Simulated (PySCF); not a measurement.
Screening by computed properties: pick the candidate that meets the target.

Each SMILES stands for a single optimised conformer of the isolated species (atoms past krypton carry core potentials, spin–orbit coupling is left out); the electronic structure was computed with PySCF and density fitting.

Dipoles, sizes and rotational constants follow the conformer. The torsions of the flexible species, by atom-mapped SMILES:
- `[O:1]=[C:2]([Cl:3])[c:4]1[cH:5][cH:6][cH:7][c:8]([F:9])[cH:10]1`: O1–C2–C4–C5 0°

The conformers of `COBP1[SiH2]CC[SiH2]1` and `C[C+]1CC[C@@H](CCl)C1` aren't listed.

(1) Wanted: static isotropic polarisability below 110 au (PBE0/def2-SVPD) and lowest triplet excitation (Tamm–Dancoff) above 6 eV (TDA PBE0/def2-SVPD), at PBE0-D3(BJ)/def2-SVP geometries. Which candidate meets both?
A. `C[N](C)(C)->[Ga]([F])([F])[F]`
B. `O=C(Cl)c1cccc(F)c1`
C. `[CH3][In]([CH3])([CH3])<-[AsH3]`
D. `C1[SiH2]P(BOC)[SiH2]C1`

(2) Wanted: HOMO–LUMO gap above 5.7 eV (PBE0/def2-SVPD) and HOMO energy below -7.4 eV (PBE0/def2-SVPD), at PBE0-D3(BJ)/def2-SVP geometries. Which candidate meets both?
A. `C[N](C)(C)->[Ga]([F])([F])[F]`
B. `O=C(Cl)c1cccc(F)c1`
C. `C[C+]1CC[C@@H](CCl)C1`
D. `COBP1[SiH2]CC[SiH2]1`

Answers

(1) A. Computed values:
```
                        species  static isotropic polarisability  lowest triplet excitation (Tamm–Dancoff)
  C[N](C)(C)->[Ga]([F])([F])[F]                          68.6 au                                   7.40 eV
             O=C(Cl)c1cccc(F)c1                          99.0 au                                   3.50 eV
[CH3][In]([CH3])([CH3])<-[AsH3]                         114.8 au                                   5.26 eV
         C1[SiH2]P(BOC)[SiH2]C1                         134.6 au                                   4.21 eV
```

(2) A. Computed values:
| species | HOMO–LUMO gap | HOMO energy |
| --- | --- | --- |
| C[C+]1CC[C@@H](CCl)C1 | 4.30 eV | -12.21 eV |
| O=C(Cl)c1cccc(F)c1 | 5.42 eV | -7.92 eV |
| COBP1[SiH2]CC[SiH2]1 | 6.07 eV | -6.85 eV |
| C[N](C)(C)->[Ga]([F])([F])[F] | 8.96 eV | -9.34 eV |

Cost: 5 timed runs behind this (TDDFT PBE0/def2-SVPD; inputs of 14 to 20 atoms) took 42 s to 5.5 min of wall time each (median 83 s), on one thread of various AMD EPYC, Arm Neoverse and Intel Xeon processors (where recorded). Some hosts were shared, so the times are rough.
